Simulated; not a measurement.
Ge28+, 4 electrons, occupied as [He] 2s2 (the NIST ground configuration).

Method: scalar-relativistic Kohn-Sham, PBEsol, spin-polarised, spherical densities, finite nucleus; Fermi nuclear charge, rms radius 4.0742 fm; computed with a radial shooting solver on a logarithmic mesh with Libxc functionals.

Energy parts (eV):
| part | energy |
|---|---|
| total | -33935.426 |
| kinetic | 34833.188 |
| electron-nucleus | -70149.800 |
| Hartree | 2060.607 |
| exchange-correlation | -679.420 |

Orbitals (lengths in bohr, moments of r in powers of bohr; r(max) is where P^2 peaks; r(90%) holds 90 % of the orbital's charge):
| orbital | occ. | eigenvalue (eV) | r(max) | <r^4> | r(90%) | <r^2> |
|---|---|---|---|---|---|---|
| 1s | 2 | -13015.09 | 0.03068 | 0.00002199 | 0.0834 | 0.002934 |
| 2s | 2 | -3021.284 | 0.1671 | 0.003163 | 0.295 | 0.04372 |

The highest occupied level is 2s at -3021.3 eV. The electron density at the nucleus is 3.236e+04 e/bohr^3 (large components only). Summed over all electrons, <r^2> = 0.09331 bohr^2, which gives a Langevin (diamagnetic) susceptibility term of -0.0739 x 10^-6 cm^3/mol. The density falls to 0.001 e/bohr^3 at r = 0.62 bohr. For comparison, the ionisation energy in NIST's Atomic Spectra Database is 3074 eV (semi-empirical). In exact Kohn-Sham theory the highest level is minus the ionisation energy, but local and semilocal functionals leave it too shallow, through self-interaction and a potential that decays too fast; potentials with the right tail come closer.

The run behind this needed 0.04 s on one thread (processor not recorded).
